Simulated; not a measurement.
Input (MP2/def2-TZVP):

Input:
```yaml
crystal:
  periodic: [false, false, false]
  atoms:
    - {symbol: Hg, position_ang: [-0.00000000, -0.00000000, -0.17436175]}
    - {symbol: O, position_ang: [0.00000000, 0.00000000, 1.74361754]}
basis:
  gaussian:
    orbitals: def2-TZVP
magnetization: {spin_polarized: false}
correlation: {method: mp2, electrons: outside_noble_gas}
relax: {f_tol: 0.003, max_steps: 100}
```

End of the output:

```
second order -16.14278589 eV of doubles, -0.00000000 eV of singles
the calculation of the forces begins
relax step   4: F+E_penalty+E_count = -6200.18253597 eV  Δ(F+E_penalty+E_count) = -5.515e-6 eV  max|allowed force component| = 4.249e-3 eV/Å  Δτ_max = 0.0004 Å  (34 SCF iters, accepted)
these checks for a lower state are left out or cut short: starts, cluster_reference, orbital_swaps, neighbouring_geometries, increment
integrals: 0.02 GiB planned
622 factors; integrals over basis functions are off by at most 4.3e-4 eV
mean field: 0.11 GiB planned
mean field -6184.03940122 eV, -227.2592563022 hartree, gradient 6.6e-6 eV, S^2 0.000000; 0 other end points of the search recorded, 0 dependent functions left out; unrestricted orbitals would lower it
5 core orbitals not correlated
reference -6184.03940122 eV, -227.2592563022 hartree; 9, 9 occupied and 60, 60 virtual orbitals, 622 factors
densities: 0.10 GiB planned
second order -16.14313495 eV of doubles, -0.00000000 eV of singles
the calculation of the forces begins
relax step   5: F+E_penalty+E_count = -6200.18253617 eV  Δ(F+E_penalty+E_count) = -1.982e-7 eV  max|allowed force component| = 1.853e-6 eV/Å  Δτ_max = 0.0001 Å  (28 SCF iters, accepted)
these checks for a lower state are left out or cut short: cluster_reference
integrals: 0.02 GiB planned
622 factors; integrals over basis functions are off by at most 4.3e-4 eV
mean field: 0.11 GiB planned
mean field evaluation 96: about -6184.0394 eV, gradient 8.4e-2 eV
mean field -6184.03940122 eV, -227.2592563022 hartree, gradient 6.6e-6 eV, S^2 0.000000; 4 other end points of the search recorded, 0 dependent functions left out; unrestricted orbitals would lower it
5 core orbitals not correlated
reference -6184.03940122 eV, -227.2592563022 hartree; 9, 9 occupied and 60, 60 virtual orbitals, 622 factors
densities: 0.10 GiB planned
second order -16.14313495 eV of doubles, -0.00000000 eV of singles
the calculation of the forces begins
Total energy: -6200.18253617 eV, -227.8525055694 hartree
Atom 0 at     0.000000    -0.000000    -0.139166 Å, force    -0.000000     0.000000     0.000002 eV/Å
Atom 1 at    -0.000000     0.000000     1.708422 Å, force     0.000000    -0.000000    -0.000002 eV/Å
Dipole moment:    -0.000000     0.000000    -1.118007 e Å
Checks for a lower state left out: cluster_reference
```
